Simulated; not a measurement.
`[NH2][Sn]([F])([Cl])[Cl]` + `C#N` → `N#[C][Sn]([F])([Cl])[Cl]` + NH₃  (formal exchange of groups at the Sn–N bond)

Program: an electronic-structure code. Geometries: PBE0-D4/def2-TZVP. ΔE: electronic, gas phase. CCSD(T)/CBS adds triple-zeta CCSD(T) − MP2 to the extrapolated MP2 energy (def2 sets, frozen cores). This one scheme is used for every species. DFT in def2-TZVPP. B3LYP here is the variant with VWN-RPA as its local correlation; programs differ in this. HSE06 is defined as in plane-wave codes. Elements past krypton have def2 core potentials. For Sn outer-core shells are correlated without core-valence functions, which leaves a few kJ/mol of doubt a bond. One conformer a species, not always the lowest.

```json
{"level": "LDA (SPW92)", "ΔE (kJ/mol)": "15.3", "difference from CCSD(T)/CBS": "6.5"}
{"level": "PBE-D4", "ΔE (kJ/mol)": "9.9", "difference from CCSD(T)/CBS": "1.1"}
{"level": "revPBE-D4", "ΔE (kJ/mol)": "9.5", "difference from CCSD(T)/CBS": "0.7"}
{"level": "r2SCAN-D4", "ΔE (kJ/mol)": "11.5", "difference from CCSD(T)/CBS": "2.7"}
{"level": "PBE0-D4", "ΔE (kJ/mol)": "8.7", "difference from CCSD(T)/CBS": "-0.1"}
{"level": "B3LYP-D4", "ΔE (kJ/mol)": "10.7", "difference from CCSD(T)/CBS": "1.9"}
{"level": "r2SCANh-D4", "ΔE (kJ/mol)": "11.1", "difference from CCSD(T)/CBS": "2.3"}
{"level": "r2SCAN0-D4", "ΔE (kJ/mol)": "10.4", "difference from CCSD(T)/CBS": "1.6"}
{"level": "HSE06-D4", "ΔE (kJ/mol)": "8.6", "difference from CCSD(T)/CBS": "-0.2"}
{"level": "BHLYP-D4", "ΔE (kJ/mol)": "9.3", "difference from CCSD(T)/CBS": "0.5"}
{"level": "ωB97X-V", "ΔE (kJ/mol)": "9.5", "difference from CCSD(T)/CBS": "0.7"}
{"level": "ωB97M-V", "ΔE (kJ/mol)": "8.6", "difference from CCSD(T)/CBS": "-0.2"}
{"level": "B2PLYP", "ΔE (kJ/mol)": "9.0", "difference from CCSD(T)/CBS": "0.2"}
{"level": "PBE-QIDH", "ΔE (kJ/mol)": "7.2", "difference from CCSD(T)/CBS": "-1.6"}
{"level": "revPBE", "ΔE (kJ/mol)": "7.4", "difference from CCSD(T)/CBS": "-1.4"}
{"level": "BLYP", "ΔE (kJ/mol)": "11.0", "difference from CCSD(T)/CBS": "2.2"}
{"level": "r2SCAN", "ΔE (kJ/mol)": "11.6", "difference from CCSD(T)/CBS": "2.8"}
{"level": "PBE0", "ΔE (kJ/mol)": "8.6", "difference from CCSD(T)/CBS": "-0.2"}
{"level": "B3LYP", "ΔE (kJ/mol)": "10.4", "difference from CCSD(T)/CBS": "1.6"}
{"level": "r2SCANh", "ΔE (kJ/mol)": "11.1", "difference from CCSD(T)/CBS": "2.3"}
{"level": "r2SCAN0", "ΔE (kJ/mol)": "10.5", "difference from CCSD(T)/CBS": "1.7"}
{"level": "HSE06", "ΔE (kJ/mol)": "8.6", "difference from CCSD(T)/CBS": "-0.2"}
{"level": "BHLYP", "ΔE (kJ/mol)": "9.6", "difference from CCSD(T)/CBS": "0.8"}
{"level": "LC-ωPBE", "ΔE (kJ/mol)": "9.5", "difference from CCSD(T)/CBS": "0.7"}
{"level": "RPA@PBE/def2-TZVPP", "ΔE (kJ/mol)": "2.3", "difference from CCSD(T)/CBS": "-6.5"}
{"level": "HF/def2-SVP", "ΔE (kJ/mol)": "6.2", "difference from CCSD(T)/CBS": "-2.6"}
{"level": "MP2/def2-SVP", "ΔE (kJ/mol)": "6.1", "difference from CCSD(T)/CBS": "-2.7"}
{"level": "CCSD/def2-SVP", "ΔE (kJ/mol)": "5.6", "difference from CCSD(T)/CBS": "-3.2"}
{"level": "CCSD(T)/def2-SVP", "ΔE (kJ/mol)": "4.7", "difference from CCSD(T)/CBS": "-4.1"}
{"level": "HF/def2-TZVPP", "ΔE (kJ/mol)": "6.9", "difference from CCSD(T)/CBS": "-1.9"}
{"level": "MP2/def2-TZVPP", "ΔE (kJ/mol)": "5.8", "difference from CCSD(T)/CBS": "-3.0"}
{"level": "SCS-MP2/def2-TZVPP", "ΔE (kJ/mol)": "5.0", "difference from CCSD(T)/CBS": "-3.8"}
{"level": "CCSD/def2-TZVPP", "ΔE (kJ/mol)": "5.5", "difference from CCSD(T)/CBS": "-3.3"}
{"level": "CCSD(T)/def2-TZVPP", "ΔE (kJ/mol)": "4.9", "difference from CCSD(T)/CBS": "-3.9"}
{"level": "HF/def2-QZVPP", "ΔE (kJ/mol)": "6.7", "difference from CCSD(T)/CBS": "-2.1"}
{"level": "MP2/def2-QZVPP", "ΔE (kJ/mol)": "7.9", "difference from CCSD(T)/CBS": "-0.9"}
{"level": "SCS-MP2/def2-QZVPP", "ΔE (kJ/mol)": "6.9", "difference from CCSD(T)/CBS": "-1.9"}
{"level": "HF/CBS(def2)", "ΔE (kJ/mol)": "6.6", "difference from CCSD(T)/CBS": "-2.2"}
{"level": "MP2/CBS(def2)", "ΔE (kJ/mol)": "9.7", "difference from CCSD(T)/CBS": "0.9"}
{"level": "CCSD/CBS(def2)", "ΔE (kJ/mol)": "9.3", "difference from CCSD(T)/CBS": "0.5"}
{"level": "CCSD(T)/CBS", "ΔE (kJ/mol)": "8.8", "difference from CCSD(T)/CBS": "0"}
```

Largest T1 diagnostic among the species: 0.014.

At CCSD(T), def2-SVP lies −4.1 kJ/mol from the extrapolated value and def2-TZVPP −3.9 kJ/mol. Leaving LDA and LC-ωPBE aside and taking each functional with its dispersion term where it has one, the values, not all of them listed here, spread over 5.7 kJ/mol, from B97M-V to BLYP-D4. LDA lies +5.6 kJ/mol from PBE without D4.

CCSD(T)/CBS has its own doubt, a few kJ/mol and more with outer-core shells, so smaller differences from it don't rank the levels.

Wall-clock times of runs on species here (3 to 7 atoms): BLYP-D4/def2-TZVPP single point (4 runs), 0.3 to 2.3 s each on 2 to 4 threads; LC-wPBE/def2-TZVPP single point (2 runs), 0.75 to 2.7 s each on 2 to 4 threads; r2SCANh-D4/def2-TZVPP single point (4 runs), 0.65 to 6.5 s each on 2 to 4 threads; B97M-V/def2-TZVPP single point (4 runs), 0.85 to 9.5 s each on 2 to 4 threads; CCSD(T)/def2-QZVPP single point (2 runs), 3.6 to 10 s each on 2 threads; CCSD(T)/def2-TZVPP single point (4 runs), 0.6 s to 3.5 min each on 2 to 4 threads. They ran on various AMD EPYC and Arm Neoverse processors (where recorded). Some hosts were shared, and the program was a development build.
